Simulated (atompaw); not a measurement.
## Building the PAW (atompaw) potential for S (LDA (PW92), scalar-relativistic).

```json
{
 "Element": "S",
 "Generator": "atompaw 4.2.0.5",
 "Type": "PAW",
 "Functional": "LDA (PW92)",
 "Relativity": "scalar-relativistic",
 "Frozen core": "[Ne]",
 "Valence charge": "6",
 "Reference configuration": "3s2 3p4",
 "Partial waves": "3s (bound): rc 1.80 bohr; 3s channel at 1.2 Ry: rc 1.80 bohr; 3p (bound): rc 1.80 bohr; 3p channel at -0.15 Ry: rc 1.80 bohr",
 "Local potential": "troulliermartins scheme with l = 2 at 1 Ry, radius 1.55 bohr",
 "Core correction": "smooth core density matched at 1.50 bohr",
 "Augmentation charge": "besselshape compensation charge, radius 1.50 bohr; PAW radius 1.80 bohr; waves and projectors: custom polynom vanderbiltortho"
}
```

All-electron outer shells of the reference configuration (LDA (PW92), scalar-relativistic, ld1.x):

```json
{"shell": "2s", "level (eV)": "-210.79", "outermost node (bohr)": "0.13", "outermost maximum (bohr)": "0.39"}
{"shell": "2p", "level (eV)": "-156.51", "outermost node (bohr)": "–", "outermost maximum (bohr)": "0.33"}
{"shell": "3s", "level (eV)": "-17.28", "outermost node (bohr)": "0.60", "outermost maximum (bohr)": "1.40"}
{"shell": "3p", "level (eV)": "-7.11", "outermost node (bohr)": "0.58", "outermost maximum (bohr)": "1.59"}
```

(1) Does this generation succeed?

Results:

(1) No. atompaw 4.2.0.5 stopped with "atompaw: The overlap operator has at least one negative eigenvalue!": the overlap operator built from these waves and projectors is not positive definite.

Run time: the atompaw run behind this lasted 0.91 s of wall time on one thread (processor not recorded).
